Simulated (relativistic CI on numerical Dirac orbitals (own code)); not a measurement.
Radial Dirac CI calculation of Ru13+.

Command:

```sh
python run_levels.py task.json out
```

Input:

```
atom Ru  Z=44  charge=13  electrons=31
nucleus A=102  rms_radius_fm=4.4809
hamiltonian dirac-coulomb  breit=on  qed=off  c_scale=1
orbitals kli  potential=per-configuration
slater_scale 1
correlation none
mixing on
grid step=0.0125 r_max=10.6
scf mixing=0.4 start=thomas-fermi max_iterations=150 tolerance=2e-08 node_fill=0.05
configurations
  [Ar] 3d10 4s2 4p
  [Ar] 3d10 4s 4p2
  [Ar] 3d10 4p3
  [Ar] 3d10 4s2 4d
  [Ar] 3d10 4s 4p 4d
end
```

Output:

```
SCF 1: [Ar] 3d10 4s2 4p
 iter      energy (Ha)   residual   last orbital (Ha)
    1     -4430.063670   2.35e+00     -9.12814
    2     -4469.498981   7.81e-01    -10.20272
    3     -4472.449693   1.21e-01    -10.61447
    4     -4472.522110   6.65e-02    -10.71783
    5     -4472.540185   1.03e-02    -10.67931
    6     -4472.540362   5.00e-03    -10.66884
    7     -4472.540597   7.68e-05    -10.67216
    8     -4472.540595   1.36e-05    -10.67232
    9     -4472.540595   9.77e-07    -10.67231
   10     -4472.540595   1.86e-08    -10.67231
SCF 2: [Ar] 3d10 4s 4p2
 iter      energy (Ha)   residual   last orbital (Ha)
    1     -4428.790856   2.34e+00     -9.12814
    2     -4468.226499   7.77e-01    -10.18968
    3     -4471.181020   1.20e-01    -10.58331
    4     -4471.258369   6.48e-02    -10.66991
    5     -4471.274829   1.02e-02    -10.63098
    6     -4471.274922   4.70e-03    -10.62045
    7     -4471.275186   5.88e-05    -10.62361
    8     -4471.275184   1.45e-05    -10.62376
    9     -4471.275184   3.45e-07    -10.62375
   10     -4471.275184   7.35e-09    -10.62375
SCF 3: [Ar] 3d10 4p3
 iter      energy (Ha)   residual   last orbital (Ha)
    1     -4427.359838   2.34e+00     -9.12814
    2     -4466.778886   7.72e-01    -10.17527
    3     -4469.731103   1.19e-01    -10.55072
    4     -4469.811912   6.39e-02    -10.62267
    5     -4469.827466   9.89e-03    -10.58343
    6     -4469.827544   4.59e-03    -10.57318
    7     -4469.827809   9.40e-05    -10.57622
    8     -4469.827810   1.44e-05    -10.57640
    9     -4469.827809   1.84e-07    -10.57639
   10     -4469.827809   9.36e-09    -10.57639
SCF 4: [Ar] 3d10 4s2 4d
 iter      energy (Ha)   residual   last orbital (Ha)
    1     -4428.282370   2.34e+00     -7.17160
    2     -4467.375444   7.70e-01     -8.24464
    3     -4470.323560   1.18e-01     -8.59055
    4     -4470.403094   6.34e-02     -8.64572
    5     -4470.418614   9.96e-03     -8.60898
    6     -4470.418778   4.63e-03     -8.59924
    7     -4470.419002   9.23e-05     -8.60206
    8     -4470.419002   1.66e-05     -8.60221
    9     -4470.419002   5.36e-07     -8.60221
   10     -4470.419002   9.46e-09     -8.60220
SCF 5: [Ar] 3d10 4s 4p 4d
 iter      energy (Ha)   residual   last orbital (Ha)
    1     -4427.073786   2.34e+00     -7.17160
    2     -4466.177199   7.75e-01     -8.25853
    3     -4469.133558   1.19e-01     -8.61385
    4     -4469.214946   6.35e-02     -8.67293
    5     -4469.230041   9.74e-03     -8.63568
    6     -4469.230091   4.51e-03     -8.62614
    7     -4469.230358   5.82e-05     -8.62897
    8     -4469.230358   1.50e-05     -8.62911
    9     -4469.230357   9.52e-07     -8.62910
   10     -4469.230357   1.77e-08     -8.62910
orbital energies (Ha): 3s -31.0356  3p1/2 -27.6181  3p3/2 -26.7869  3d3/2 -20.7669  3d5/2 -20.6031  4s -12.0238  4p1/2 -10.8576  4p3/2 -10.6723
configuration averages (Ha): Dirac-Coulomb, Breit, QED
  4s2 4p                       -4472.540595    2.824435    0.000000
  4s 4p2                       -4471.275184    2.825243    0.000000
  4p3                          -4469.827809    2.826062    0.000000
  4s2 4d                       -4470.419002    2.819944    0.000000
  4s 4p 4d                     -4469.230357    2.820750    0.000000
levels: no., configuration, term, J, E (cm-1), weight
   1 4s2 4p                 2P*  1/2              0.0  0.98
   2 4s2 4p                 2P*  3/2          38635.1  0.98
   3 4s 4p2                 4P   1/2         228075.2  0.95
   4 4s 4p2                 4P   3/2         247181.2  0.99
   5 4s 4p2                 4P   5/2         264363.7  0.90
   6 4s 4p2                 2D   3/2         315531.8  0.90
   7 4s 4p2                 2D   5/2         324697.8  0.84
   8 4s 4p2                 2S   1/2         361585.5  0.55
   9 4s 4p2                 2P   1/2         401420.7  0.59
  10 4s 4p2                 2P   3/2         414044.2  0.96
  11 4s2 4d                 2D   3/2         515258.4  0.93
  12 4s2 4d                 2D   5/2         521233.0  0.93
  13 4p3                    2D*  3/2         576117.7  0.39
  14 4p3                    4S*  3/2         595884.4  0.59
lowest total energy -4469.901657 Ha
end: converged
```

Against the reference input this run has: start potential thomas-fermi, QED terms off. The reference run ends at -4467.998525 Ha with Breit and QED terms.
